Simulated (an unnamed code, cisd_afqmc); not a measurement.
Species: BOF, charge 0, singlet. BOF (fluoro(oxo)borane, SMILES O=BF).
B3LYP-D3(BJ)/def2-TZVP minimum from the unnamed code:
```
B
O 1 1.2071
F 1 1.2860 2 180.00
```

Atomisation energy term by term, kcal/mol (programs: unnamed code, cisd_afqmc). UHF or UKS for unpaired electrons; spin-orbit terms are left out. Correlated methods leave the cores frozen. Rows without X2C or -DK are non-relativistic. AFQMC is phaseless with a CISD trial state; ± is one standard error, without the phaseless bias. Outlying blocks are dropped, and bars are widened where a walk drifts. Over all cases where full CI ran beside it in this data, AFQMC minus full CI had a median of +0.1 mEh and passed +0.4 mEh in a tenth of the cases. CBS(X,Y): correlation extrapolated as X^-3, Hartree-Fock from the larger set (Q,5: extrapolated as (X+1)exp(-9√X)). A bracket is a step between two methods taken in the basis named. 'core' is core correlation in cc-pwCVTZ, 'X2C' scalar relativity in cc-pVTZ-DK, both at CCSD(T). Where a partner has so few electrons that a lower coupled-cluster level is exact, that level stands in.

```
term                                                basis  kcal/mol
-----------------------  --------------------------------  --------
Hartree-Fock                         CBS(cc-pVQZ,cc-pV5Z)    255.79
CCSD correlation                     CBS(cc-pVQZ,cc-pV5Z)     91.28
(T)                                  CBS(cc-pVQZ,cc-pV5Z)      9.25
CCSDT(Q) - CCSD(T)                                cc-pVTZ      0.18
CCSDTQ - CCSDT(Q)                                 cc-pVDZ     -0.15
core correlation                                cc-pwCVTZ      1.95
scalar relativity                         X2C, cc-pVTZ-DK     -0.45
minus zero-point energy  B3LYP-D3(BJ)/def2-TZVP, harmonic     -5.97
sum: D0                                                       351.9
```

The step beyond CCSD(T) by other levels: CCSDTQ in cc-pVDZ 0.63; AFQMC/CISD in cc-pVDZ 1.04 ± 0.34; CCSDT(Q) in cc-pVDZ 0.78; AFQMC/CISD in cc-pVTZ -0.04 ± 0.26 kcal/mol.
